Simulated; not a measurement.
The gradient vanishes at this geometry of [H6NSi2]−.

```xyz
9

Si     1.5342    -0.2245     0.0036
N     -0.0040    -0.2387    -0.5827
Si    -1.5350     0.1700    -0.1370
H      2.5453    -0.7998    -0.9620
H      2.1394     1.1283     0.3438
H      1.8056    -1.0159     1.2733
H     -2.1099    -0.5111     1.0951
H     -2.5678    -0.1444    -1.1954
H     -1.8077     1.6359     0.1612
```
Charge -1, spin multiplicity 1.

Task: A frequency calculation with r2SCAN/def2-TZVPD, unrestricted as run follows. What does it show?

Result: Minimum. Modes (cm⁻¹): 45, 88, 94, 649, 698, 715, 725, 728, 950, 951, 954, 955, 980, 1027, 1258, 1974, 1983, 1994, 2008, 2054, 2078. No other multiplicity that converged ends lower. At this point <S²> = 0.00.
